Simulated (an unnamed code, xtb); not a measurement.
One start relaxed at several levels (xtb for GFN2-xTB, else the unnamed code in def2-TZVP; the unnamed code runs unrestricted): C5H11Si (intended: SMILES [CH2][Si](C)(C)C=C), all coordinates scaled by 0.88.

```xyz
17

C      1.0678     0.7719     1.3829
Si     0.2454    -0.0349     0.2320
C      1.1746    -1.3241    -0.3479
C     -1.1767    -0.6847     0.8546
C     -0.0726     1.0059    -1.0304
C     -1.1283     1.2665    -1.4475
H      1.3449     0.3621     2.1892
H      1.3375     1.6730     1.2907
H      1.6386    -1.0835    -1.1484
H      0.6294    -2.0854    -0.5408
H      1.8297    -1.5894     0.2972
H     -0.9867    -1.3214     1.5418
H     -1.7306    -0.0031     1.2327
H     -1.6782    -1.1305     0.1750
H      0.6840     1.4201    -1.4382
H     -1.2641     1.8697    -2.1686
H     -1.9149     0.8876    -1.0745
```
Charge 0, spin multiplicity 2.

Bonds are judged by distance (1.2 times the sum of covalent radii, 1.32 for bridging hydrogen, 1.5 where pieces are held stiffly; atoms across a flat four-ring of two O, N, S or halogen bridges, and doubly bridged s-block atoms, are not joined).

The multiplicity alone is fixed; the levels may sit in different spatial states.

```json
[
 {"level": "GFN2-xTB", "first stationary point": "minimum", "lowering from it (kcal/mol)": "0.0", "final structure": "same bonds", "point group": "C1", "C–C bonds (Å)": "1.322", "C–Si bonds (Å)": "1.849 to 1.908", "C–H bonds (Å)": "1.076 to 1.086", "lowest mode (cm⁻¹)": "43", "rough cost (core-s, shared machine)": "-"},
 {"level": "PBE", "first stationary point": "minimum", "lowering from it (kcal/mol)": "0.0", "final structure": "same bonds", "point group": "C1", "C–C bonds (Å)": "1.341", "C–Si bonds (Å)": "1.856 to 1.887", "C–H bonds (Å)": "1.094 to 1.100", "lowest mode (cm⁻¹)": "68", "rough cost (core-s, shared machine)": "1000"},
 {"level": "PBE0", "first stationary point": "minimum", "lowering from it (kcal/mol)": "0.0", "final structure": "same bonds", "point group": "C1", "C–C bonds (Å)": "1.331", "C–Si bonds (Å)": "1.851 to 1.875", "C–H bonds (Å)": "1.087 to 1.093", "lowest mode (cm⁻¹)": "55", "rough cost (core-s, shared machine)": "2000"}
]
```

GFN2-xTB: Another start of this set ends 44.6 kcal/mol lower at this level (bonds 4 C–C, 8 C–H, 1 C–Si, 3 H–Si; C1).
GFN2-xTB: This xTB method has no spin polarisation; the multiplicity only sets the occupations.
PBE, PBE0: At the end point <S²> = 0.75.
